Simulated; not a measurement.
Input for the program:
Input:
```yaml
crystal:
  periodic: [false, false, false]
  atoms:
    - {symbol: P, position_ang: [0.00000000, 0.00000000, -2.56072874]}
    - {symbol: P, position_ang: [0.00000000, 0.00000000, 0.98489567]}
basis:
  gaussian:
    orbitals: aug-cc-pVDZ
hamiltonian:
  xc: hf
total_charge: 1
magnetization: {spin_polarized: true, initial_magnetization: 1}
```

The input is the diphosphorus cation with its bond stretched to 1.8 times its length, run as an unrestricted doublet. The answers are for the lowest solution found.

Problem. What is the computed <S^2> (unnamed code with HF/aug-cc-pVDZ)?

Solution. 2.767, far above the value of a pure doublet: this is a broken-symmetry solution, strongly mixed with higher spins, and the total energy below belongs to it too.

Problem. Give the total energy at the level HF/aug-cc-pVDZ.

Solution. -681.0718 Eh

Problem. Estimate the number of basis functions that HF/aug-cc-pVDZ returns for this input.

Solution. 54
